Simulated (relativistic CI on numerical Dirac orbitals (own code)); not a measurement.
# Energy levels of Fm17+

These numbers are calculated, not measured: Dirac-Coulomb-Breit CI, KLI orbitals optimised for each configuration, model QED, unscaled Slater integrals (own radial code, finite nucleus).

Configurations in the expansion (outside the closed core [Xe] 4f14 5d10): 5f3 6s2, 5f2 6s2 6p, 5f5, 5f3 6s 6p, 5f4 6s, 5f2 6s 6p2, 5f 6s2 6p 6d, 5f2 6s2 5g, 5f2 6s2 6d, 5f 6s2 6p 7s, 5f2 6s2 7s, 5f 6s2 6p2, 6s2 6p3, 5f 6s 6p3, 6s2 5g 6p2, 6s2 6p2 6d, 6s2 6p2 7s. Double excitations out of closed p, d and f shells are left out; levels of such configurations are missing from the list, as are those of other unlisted configurations, and high levels can miss mixing partners.

The lowest level is 5f3 6s2 4I°_9/2, with 71 % of that term; Hund's rules for 5f3 6s2 give 4I° with J = 9/2, in agreement.

```
No.        Configuration  Term     J  E (cm⁻¹)    %  Landé g    jj configuration (%)
  1              5f3 6s2   4I°   9/2       0.0   71    0.781            5f5/2^3 (86)
  2              5f3 6s2   4F°   3/2   15052.4   31    0.816            5f5/2^3 (74)
  3              5f3 6s2   4I°  11/2   18969.1   90    0.975      5f5/2^2 5f7/2 (95)
  4           5f2(3H) 6p   4I°   9/2   20799.4   54    0.822      5f5/2^2 6p1/2 (95)
  5              5f3 6s2   4G°   5/2   25563.1   33    0.745            5f5/2^3 (48)
  6              5f3 6s2   2G°   9/2   30392.1   31    1.009      5f5/2^2 5f7/2 (83)
  7              5f3 6s2   4I°  13/2   32497.4   77    1.070      5f5/2^2 5f7/2 (58)
  8              5f3 6s2   4F°   5/2   33634.5   60    0.988      5f5/2^2 5f7/2 (64)
  9              5f3 6s2   4S°   3/2   33790.4   42    1.389      5f5/2^2 5f7/2 (86)
 10           5f2(3H) 6p   2G°   7/2   35688.3   38    0.841      5f5/2^2 6p1/2 (95)
 11              5f3 6s2   2G°   7/2   36822.1   43    1.021      5f5/2^2 5f7/2 (81)
 12              5f3 6s2   4G°   5/2   42177.7   34    0.764      5f5/2^2 6p1/2 (41)
 13              5f3 6s2   4I°  15/2   43486.1   59    1.133      5f5/2^2 5f7/2 (50)
 14           5f2(3H) 6p   4I°  11/2   44342.6   25    1.028  5f5/2 5f7/2 6p1/2 (53)
 15              5f3 6s2   4F°   3/2   45554.4   28    0.711      5f5/2^2 6p1/2 (47)
 16              5f3 6s2   4G°   7/2   45778.0   55    1.081      5f5/2^2 5f7/2 (79)
 17           5f2(3H) 6p   4H°   9/2   49142.1   24    1.074  5f5/2 5f7/2 6p1/2 (71)
 18              5f3 6s2   2K°  13/2   50755.3   64    0.984      5f5/2 5f7/2^2 (60)
 19              5f3 6s2   2D°   5/2   51827.4   31    1.100      5f5/2^2 5f7/2 (74)
 20           5f2(3H) 6p   4I°  11/2   53535.5   24    1.080  5f5/2 5f7/2 6p1/2 (54)
 21              5f3 6s2   4F°   9/2   53831.7   37    1.105      5f5/2 5f7/2^2 (52)
 22              5f3 6s2   2P°   1/2   54509.7   62    0.471      5f5/2^2 5f7/2 (83)
 23           5f2(1G) 6p   2G°   7/2   55358.3   24    1.043  5f5/2 5f7/2 6p1/2 (85)
 24              5f3 6s2   4D°   3/2   58806.2   34    1.050      5f5/2^2 5f7/2 (39)
 25           5f2(3F) 6p   4F°   5/2   58985.7   24    1.048  5f5/2 5f7/2 6p1/2 (73)
 26              5f3 6s2   4G°   9/2   59918.8   46    1.074      5f5/2 5f7/2^2 (54)
 27              5f3 6s2   4F°   7/2   60633.8   33    1.055      5f5/2 5f7/2^2 (77)
 28              5f3 6s2   2D°   3/2   60978.4   31    1.238      5f5/2 5f7/2^2 (68)
 29              5f3 6s2   2L°  15/2   62568.7   53    1.042      5f5/2^2 5f7/2 (47)
 30              5f3 6s2   2H°  11/2   63624.4   62    1.039      5f5/2 5f7/2^2 (54)
 31              5f3 6s2   4G°   9/2   64961.3   26    1.090  5f5/2 5f7/2 6p1/2 (65)
 32           5f2(3P) 6p   4D°   1/2   65779.5   38    0.273      5f5/2^2 6p1/2 (47)
 33           5f2(3F) 6p   2F°   7/2   65937.2   24    1.069  5f5/2 5f7/2 6p1/2 (73)
 34              5f3 6s2   2D°   5/2   66860.5   59    1.082      5f5/2 5f7/2^2 (73)
 35           5f2(3H) 6p   2I°  13/2   66889.6   31    1.102      5f7/2^2 6p1/2 (40)
 36              5f3 6s2   2I°  11/2   74125.4   25    1.115      5f5/2 5f7/2^2 (54)
 37              5f3 6s2   4D°   7/2   74791.4   54    1.294      5f5/2 5f7/2^2 (47)
 38              5f3 6s2   4D°   5/2   75175.1   20    1.024      5f5/2 6p1/2^2 (50)
 39              5f3 6s2   4G°  11/2   75492.8   43    1.215      5f5/2 5f7/2^2 (30)
 40              5f3 6s2   2H°   9/2   76027.0   39    1.098      5f5/2 5f7/2^2 (41)
 41           5f2(1D) 6p   2D°   3/2   76430.2   28    1.204  5f5/2 5f7/2 6p1/2 (76)
 42           5f2(3P) 6p   4P°   1/2   78829.4   46    1.960  5f5/2 5f7/2 6p1/2 (67)
 43              5f3 6s2   2I°  13/2   79354.0   49    1.027      5f5/2 5f7/2^2 (64)
 44              5f3 6s2   2D°   3/2   82409.3   48    1.025      5f5/2 5f7/2^2 (74)
 45              5f3 6s2   2H°   9/2   82719.3   36    1.034      5f5/2 5f7/2^2 (29)
 46              5f3 6s2   4D°   5/2   82962.5   29    1.132  5f5/2 5f7/2 6p1/2 (53)
 47           5f2(3P) 6p   4D°   1/2   83236.9   37    0.362      5f5/2 5f7/2^2 (40)
 48              5f3 6s2   2L°  17/2   83777.0  100    1.057     5f5/2 5f7/2^2 (100)
 49              5f3 6s2   2K°  15/2   84967.2   52    1.029            5f7/2^3 (62)
 50           5f2(3F) 6p   4D°   7/2   86236.2   27    1.218      5f7/2^2 6p1/2 (75)
 51              5f3 6s2   2F°   5/2   92912.7   46    0.986      5f5/2 5f7/2^2 (55)
 52              5f3 6s2   2G°   9/2   94263.0   28    1.070      5f7/2^2 6p1/2 (52)
 53              5f3 6s2   2D°   3/2   94719.3   49    1.107            5f7/2^3 (64)
 54           5f2(1I) 6p   2H°  11/2   96122.7   29    1.015  5f5/2 5f7/2 6p1/2 (32)
 55              5f3 6s2   4D°   7/2   99022.4   27    1.166      5f5/2 5f7/2^2 (44)
 56           5f2(1I) 6p   2K°  13/2  100847.6   35    1.043      5f7/2^2 6p1/2 (58)
 57           5f2(3P) 6p   4D°   3/2  101186.8   32    1.259  5f5/2 5f7/2 6p1/2 (68)
 58              5f3 6s2   2H°  11/2  101257.2   54    1.083            5f7/2^3 (54)
 59              5f3 6s2   2F°   7/2  105510.5   88    1.139      5f5/2 5f7/2^2 (46)
 60              5f3 6s2   2D°   5/2  106082.0   45    1.135            5f7/2^3 (55)
 61           5f2(1D) 6p   2P°   3/2  110434.9   25    1.404      5f7/2^2 6p1/2 (78)
 62              5f3 6s2   2G°   9/2  110733.0   79    1.094      5f5/2 5f7/2^2 (71)
 63              5f3 6s2   2G°   7/2  116034.8   65    0.973      5f5/2 5f7/2^2 (33)
 64              5f3 6s2   2D°   5/2  117758.5   23    1.121      5f7/2^2 6p1/2 (55)
 65           5f2(1S) 6p   2P°   1/2  149075.9   83    0.661      5f7/2^2 6p1/2 (86)
 66              5f3 6s2   2F°   7/2  149775.4   80    1.128            5f7/2^3 (49)
 67              5f3 6s2   2F°   5/2  149885.0   96    0.862      5f5/2 5f7/2^2 (79)
 68           5f4(5I) 6s    6I   7/2  200660.3   75    0.507         5f5/2^4 6s (63)
 69  5f3(4I°) 6s<5I°> 6p    6K   9/2  201480.3   55    0.658   5f5/2^3 6s 6p1/2 (84)
 70           5f4(5I) 6s    6I   9/2  208372.0   74    0.862   5f5/2^3 5f7/2 6s (48)
```

Energies count from the lowest computed level; ° marks odd parity. Percentages are summed over parent terms; the parents shown are those of the largest component, closed shells are left out there, and <> holds an intermediate term. Filled j subshells are mostly left out of the jj labels.

The mean weight of the leading LS term, summed over parents, in these 70 levels is 46 %, and that of the leading jj configuration (from the same eigenvectors) 62 %, so jj coupling describes them better and the LS labels are nominal.

At this charge transitions that keep the count of f electrons are usually good to a few per cent. Terms inside the open d or f shell come out 10 to 20 % too wide with unscaled integrals. Levels that differ in their count of f electrons can be misplaced by several ten thousand cm⁻¹, since the correlation energy of f electrons is missing or only estimated; rates across such gaps can be off by orders of magnitude.

LS names give the leading component of a level, which can be under half, so a name can repeat, a term be missing and a line seem to break the LS rules.

Cost: the run behind this took 1.9 s on one thread of Intel Xeon 6975P-C (Granite Rapids). The host was shared with other jobs.
